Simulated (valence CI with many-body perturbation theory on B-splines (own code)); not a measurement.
**From CI to CI+MBPT in No³⁶⁺**

Calculated by configuration interaction combined with many-body perturbation theory (CI+MBPT): six valence electrons over a frozen Dirac-Fock core [Kr] 4d10 4f14, radial functions for each j: 9 s, 9 p, 8 d, 6 f, 3 g, 1 h, with the one-electron correlation potential Σ1 (screened to all orders), the two-electron term Σ2, the three-electron term Σ3, Breit, model QED; selected single and double excitations, second order for the rest, scaled by the run's own slope (own B-spline code, finite nucleus).

No measured spectrum was set against this ion. As an estimate, large intervals hold to a few tenths of a per cent, small ones and those within an open d or f shell to about a per cent. Among the levels kept, up to 320 cm⁻¹ of a level comes from second order outside the variational space, and about a tenth of that is noise between levels of different J, which matters for small intervals. The list stops below the first excitations out of the core.

Each rung adds one term. CI alone is the Dirac-Coulomb CI over the frozen core; QED comes last and gives the full result, which names the levels. Energies are above (5s^2 5p1/2^2 5p3/2^2) J=2 on the same rung, in cm⁻¹.

Levels are named by their leading jj configuration (3d3/2^4 stands for four electrons in 3d with j = 3/2), which in mixed levels can hold well under half, so a name can repeat and another be missing.

```csv
Level,CI alone,+ Σ1,+ Σ2,+ Σ3,+ Breit,Full
(5s^2 5p1/2^2 5p3/2^2) J=0,55076,55114,53327,53056,53343,53349
(5s^2 5p1/2^2 5p3/2 5d3/2) J=2,1087460,1089510,1090520,1090750,1088960,1086590
(5s^2 5p1/2^2 5p3/2 5d3/2) J=0,1103790,1105850,1106030,1106250,1104850,1102450
(5s^2 5p1/2 5p3/2^3) J=1,1103590,1110410,1116640,1116970,1105330,1105610
(5s^2 5p1/2^2 5p3/2 5d3/2) J=1,1109760,1111850,1111420,1111640,1110040,1107610
(5s^2 5p1/2^2 5p3/2 5d3/2) J=3,1111630,1113720,1114470,1114570,1112570,1110200
(5s^2 5p1/2 5p3/2^3) J=2,1130010,1136840,1142430,1142570,1130720,1130990
(5s^2 5p1/2^2 5p3/2 5d5/2) J=4,1292800,1296230,1297510,1297800,1293100,1291170
(5s^2 5p1/2^2 5p3/2 5d5/2) J=2,1318410,1321920,1320670,1321050,1316350,1314330
(5s^2 5p1/2^2 5p3/2 5d5/2) J=3,1386350,1389890,1382320,1382490,1377760,1375800
(5s^2 5p1/2^2 5p3/2 5d5/2) J=1,1406080,1409630,1404020,1403900,1399400,1397420
(5s 5p1/2^2 5p3/2^3) J=2,1845900,1852660,1856650,1857090,1852010,1843460
(5s 5p1/2^2 5p3/2^3) J=1,1924560,1931480,1930040,1930220,1924890,1916540
```

(1) How does the ionisation energy move along the ladder, and which term matters most?

Answers

(1) CI alone 1298.3, + Σ1 1300.6, + Σ2 1301.8, + Σ3 1301.4, + Breit 1300.4, + QED 1300.2 eV. The largest step is Σ1, 2.3 eV. NIST lists 1300 ± 70 eV (theoretical).

The run behind this took 9.9 min of wall time on one thread of Intel Xeon at 2.3 GHz. The host was shared with other jobs.
